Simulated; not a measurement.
Q: Coulomb parameter of the 4f shell of the thulium ion Tm3+ in the model configuration [Xe] 4f10.5 5d1.5, as a second difference U = [E(n + 1) + E(n - 1) - 2 E(n)] / (1)^2 with all orbitals relaxed. "Bare": the charge of the atom changes with n. "Screened": the 5d shell takes up the change at fixed total charge, which measures U(4f,4f) + U(5d,5d) - 2 U(4f,5d). Calculated with a radial shooting solver on a logarithmic mesh with Libxc functionals: Dirac Kohn-Sham, PBE, spin-unpolarised, spherical densities, finite nucleus; open shells are shared between the two j in proportion to 2j + 1; Fermi nuclear charge, rms radius 5.2256 fm. Estimate both.

A: U(bare) = 21.036 eV, U(screened by 5d) = 6.284 eV.

Time and hardware: 5 timed runs behind this took 0.12 to 0.15 s of wall time each (median 0.12 s), on one thread (processor not recorded).
